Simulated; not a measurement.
Es11+, configuration [Hg] 5f5 6p3 (not the ground configuration). Method: scalar-relativistic Kohn-Sham, LDA (Slater exchange, Perdew-Wang correlation), spin-polarised, spherical densities, finite nucleus; open shells are filled with parallel spins first (spin-orbit coupling, left out, can overturn this in heavy ions); Fermi nuclear charge, rms radius 5.85 fm (estimated from 0.836 A^(1/3) + 0.57 fm); computed with a radial shooting solver on a logarithmic mesh with Libxc functionals.

Radial electron density D(r) = 4 pi r^2 rho(r):

r (bohr)  D(r) (e/bohr)  spin D(r)
0.001198          40.42  -0.000256
0.001384          47.57  -0.000267
0.001598          55.65  -0.000258
0.001845          64.64  -0.000215
0.002114          73.92  -0.000123
0.002442          84.44  0.0000608
0.00282           95.48   0.000385
0.003256          106.7   0.000924
0.003761          117.6    0.00179
0.004343          127.6    0.00313
0.004976          135.7    0.00505
0.005747          142.2    0.00805
0.006637          146.0     0.0124
0.007665          146.6     0.0187
0.008852          144.3     0.0274
0.01022           139.5     0.0391
0.01181           133.7     0.0543
0.01353           129.1     0.0720
0.01562           127.5     0.0935
0.01804           131.2      0.116
0.02083           141.4      0.136
0.02406           157.3      0.149
0.02779           175.7      0.148
0.03184           190.7      0.130
0.03677           198.8     0.0931
0.04246           195.6     0.0454
0.04904           182.7    0.00841
0.05664           166.9     0.0131
0.06541           158.1     0.0891
0.07494           162.2      0.236
0.08654           177.4      0.450
0.09995           191.9      0.682
0.1154            191.5      0.904
0.1333            171.3       1.15
0.154             142.7       1.51
0.1764            125.3       1.97
0.2037            127.0       2.38
0.2352            140.0       2.34
0.2717            143.3       1.63
0.3138            124.8      0.566
0.3624            92.83     0.0187
0.4185            65.39      0.708
0.4794            52.90       2.39
0.5537            49.75       4.42
0.6395            47.02       5.86
0.7385            39.76       6.63
0.8529            29.98       7.15
0.985             21.24       7.49
1.128             14.95       7.23
1.303             9.748       5.94
1.505             5.567       3.92
1.738             2.579       2.00
2.007            0.9123      0.754
2.318            0.2343      0.204
2.656           0.04633     0.0418
3.068          0.005549    0.00517
3.543         0.0004132   0.000394

D(r) has 4 maxima, at r = 0.00736, 0.0380, 0.107, 0.259 bohr, and minima at 0.0154, 0.0670, 0.187 bohr, inside which lie 1.82, 10.73, 30.16 electrons.

The calculation behind this needed 0.23 s of wall time on one thread (processor not recorded).
